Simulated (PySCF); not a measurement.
Computed with ωB97X-D3(BJ)/def2-TZVP // PBE0-D3(BJ)/def2-TZVP (PySCF). Isolated molecules, 0 K electronic values unless said otherwise. One relaxed conformer stands for a flexible species; it need not be the lowest. Excitations are Tamm–Dancoff values on a coarser integration grid. The basis has no diffuse functions, so Rydberg states are missing or too high.

Reference species (SMILES): `BBC#N` (neutral, multiplicity 1).

| Quantity | Value |
|---|---|
| S1 excitation (TDA) | 4.50 eV |
| HOMO–LUMO gap | 10.69 eV |

Changed species: `C=BB=N`.

### Question
Predict the effect on the S1 excitation (TDA) and HOMO–LUMO gap.

### Answer
the S1 excitation (TDA) decreases by 1.71 eV, to 2.79 eV; the HOMO–LUMO gap falls by 1.68 eV, to 9.01 eV.
